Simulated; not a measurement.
Nudged elastic band run: GeH4Se

Input:

```yaml
crystal:
  periodic: [false, false, false]
  atoms:
    - { symbol: Ge, position_ang: [1.285713, 0.693959, 0.299772] }
    - { symbol: H, position_ang: [-0.810483, -0.732788, -1.703521] }
    - { symbol: Se, position_ang: [-1.028947, -0.472739, -0.253015] }
    - { symbol: H, position_ang: [0.685391, 0.651267, 1.802797] }
    - { symbol: H, position_ang: [1.731321, -0.857557, 0.440536] }
    - { symbol: H, position_ang: [-1.862994, 0.717959, -0.586569] }
basis:
  gaussian: { orbitals: def2-SVP }
hamiltonian:
  xc: pbe
  dispersion: d4
neb:
  order_check: false
  images: 5
  f_tol: 0.05
  max_iterations: 60
  final_atoms:
    - { symbol: Ge, position_ang: [0.59959181, -0.0265714, 0.01171601] }
    - { symbol: H, position_ang: [0.871124, 0.31929353, -1.47586987] }
    - { symbol: Se, position_ang: [-1.63713271, -0.77698621, 0.31090825] }
    - { symbol: H, position_ang: [0.89537586, 1.21075669, 0.89964334] }
    - { symbol: H, position_ang: [1.47447501, -1.22450317, 0.45369339] }
    - { symbol: H, position_ang: [-2.20343297, 0.49811157, -0.20009113] }
  initial_path:
    images:
      - { positions_ang: [[1.285713, 0.693959, 0.299772], [-0.810483, -0.732788, -1.703521], [-1.028947, -0.472739, -0.253015], [0.685391, 0.651267, 1.802797], [1.731321, -0.857557, 0.440536], [-1.862994, 0.717959, -0.586569]] }
      - { positions_ang: [[1.31363145, 0.59486632, 0.21531895], [-0.53996978, -0.35265874, -1.43344253], [-1.16862657, -0.52413078, -0.16902567], [0.7417533, 0.71904046, 1.68119981], [1.64239454, -0.94335362, 0.42407123], [-1.98918195, 0.50633736, -0.71812178]] }
      - { positions_ang: [[1.34154991, 0.49577364, 0.13086589], [-0.26945656, 0.02747052, -1.16336407], [-1.30830614, -0.57552257, -0.08503633], [0.7981156, 0.78681392, 1.55960262], [1.55346809, -1.02915025, 0.40760646], [-2.11536989, 0.29471573, -0.84967457]] }
      - { positions_ang: [[1.36946836, 0.39668097, 0.04641284], [0.00105667, 0.40759978, -0.8932856], [-1.44798571, -0.62691435, -0.001047], [0.8544779, 0.85458738, 1.43800542], [1.46454163, -1.11494687, 0.39114169], [-2.24155784, 0.08309409, -0.98122735]] }
      - { positions_ang: [[1.11284284, 0.25559684, 0.03484723], [0.29107911, 0.37816436, -1.08748036], [-1.51103471, -0.6769383, 0.10293809], [0.86811055, 0.97331048, 1.2585514], [1.46785276, -1.15146564, 0.41199226], [-2.22884955, 0.22143325, -0.72084861]] }
      - { positions_ang: [[0.85621732, 0.11451272, 0.02328162], [0.58110155, 0.34872895, -1.28167511], [-1.57408371, -0.72696226, 0.20692317], [0.88174321, 1.09203358, 1.07909737], [1.47116389, -1.18798441, 0.43284282], [-2.21614126, 0.35977241, -0.46046987]] }
      - { positions_ang: [[0.59959181, -0.0265714, 0.01171601], [0.871124, 0.31929353, -1.47586987], [-1.63713271, -0.77698621, 0.31090825], [0.89537586, 1.21075669, 0.89964334], [1.47447501, -1.22450317, 0.45369339], [-2.20343297, 0.49811157, -0.20009113]] }
```

Launched with:

```bash
$ dft run input.yaml --threads 2 --pin off --max-ram 3072MiB --backend cpu --events-out ev --progress --plain --runs-dir out
```

Output, in part (warnings, iteration lines, the closing report on the highest movable image, with atoms numbered from 0):

```
NEB end point (image 0): max|allowed force component| = 1.213e-2 eV/Å (the criterion of neb.relax_end_points is 1.000e-2)
NEB end point (image 6): max|allowed force component| = 3.305e-3 eV/Å (the criterion of neb.relax_end_points is 1.000e-2)
NEB iter   1: max|band force component| = 3.590e0 eV/Å  barrier→ = 0.7671 eV  barrier← = 2.1733 eV  Δτ_max = 0.2000 Å  (168 SCF iters)
NEB iter   2: max|band force component| = 1.280e0 eV/Å  barrier→ = 0.5930 eV  barrier← = 1.9993 eV  Δτ_max = 0.1309 Å  (139 SCF iters)
NEB iter   3: max|band force component| = 4.786e-1 eV/Å  barrier→ = 0.4830 eV  barrier← = 1.8892 eV  CI = image 3  Δτ_max = 0.1934 Å  (132 SCF iters)
NEB iter   4: max|band force component| = 2.647e-1 eV/Å  barrier→ = 0.4117 eV  barrier← = 1.8180 eV  CI = image 3  Δτ_max = 0.1989 Å  (130 SCF iters)
NEB iter   5: max|band force component| = 2.589e-1 eV/Å  barrier→ = 0.3790 eV  barrier← = 1.7853 eV  CI = image 3  Δτ_max = 0.1890 Å  (134 SCF iters)
NEB iter   6: max|band force component| = 2.790e-1 eV/Å  barrier→ = 0.3688 eV  barrier← = 1.7750 eV  CI = image 3  Δτ_max = 0.0985 Å  (131 SCF iters)
NEB iter   7: max|band force component| = 1.577e-1 eV/Å  barrier→ = 0.3557 eV  barrier← = 1.7619 eV  CI = image 3  Δτ_max = 0.0856 Å  (120 SCF iters)
NEB iter   8: max|band force component| = 5.144e-2 eV/Å  barrier→ = 0.3528 eV  barrier← = 1.7590 eV  CI = image 3  Δτ_max = 0.0694 Å  (121 SCF iters)
NEB iter   9: max|band force component| = 2.616e-2 eV/Å  barrier→ = 0.3519 eV  barrier← = 1.7581 eV  CI = image 3  Δτ_max = 0.0000 Å  (245 SCF iters)
Total energy: -121897.97157948 eV, -4479.6678301333 hartree
Atom 0 at     1.120831     0.318676     0.049855 Å, force     0.015946    -0.004160    -0.013994 eV/Å
Atom 1 at    -0.024001     0.057364    -1.204192 Å, force     0.005667     0.011338     0.006049 eV/Å
Atom 2 at    -1.346961    -0.819441    -0.423840 Å, force    -0.007631    -0.029825    -0.001472 eV/Å
Atom 3 at     0.645864     1.026929     1.376387 Å, force    -0.002323     0.002416     0.005009 eV/Å
Atom 4 at     1.621342    -1.087899     0.560455 Å, force    -0.006391     0.004831     0.003249 eV/Å
Atom 5 at    -2.017075     0.504471    -0.358665 Å, force    -0.005268     0.015400     0.001160 eV/Å
Dipole moment:    -0.065844     0.127632    -0.018146 e Å
```

It converged. A vibrational analysis at the climbing image gives one clearly imaginary mode, 419i cm⁻¹: a first-order saddle point. The orbitals stay closed-shell, which can raise the energy where a bond breaks towards radicals; this wasn't checked here.

Final band (atoms are numbered from 1 in the order of the input):

```json
{"image": "0", "path coordinate (Å)": "0.00", "energy (eV)": "0.00", "H2–Se3 (Å)": "1.49", "Ge1–H2 (Å)": "3.23"}
{"image": "1", "path coordinate (Å)": "0.62", "energy (eV)": "0.05", "H2–Se3 (Å)": "1.48", "Ge1–H2 (Å)": "3.03"}
{"image": "2", "path coordinate (Å)": "1.24", "energy (eV)": "0.30", "H2–Se3 (Å)": "1.50", "Ge1–H2 (Å)": "2.39"}
{"image": "3", "path coordinate (Å)": "1.87", "energy (eV)": "0.35", "H2–Se3 (Å)": "1.77", "Ge1–H2 (Å)": "1.72"}
{"image": "4", "path coordinate (Å)": "2.39", "energy (eV)": "-0.13", "H2–Se3 (Å)": "2.28", "Ge1–H2 (Å)": "1.54"}
{"image": "5", "path coordinate (Å)": "2.91", "energy (eV)": "-1.15", "H2–Se3 (Å)": "2.82", "Ge1–H2 (Å)": "1.53"}
{"image": "6", "path coordinate (Å)": "3.43", "energy (eV)": "-1.41", "H2–Se3 (Å)": "3.27", "Ge1–H2 (Å)": "1.55"}
```

The run took 37 s on 2 threads of Intel(R) Xeon(R) Platinum 8488C (Sapphire Rapids) (shared host), peak memory 0.14 GiB.
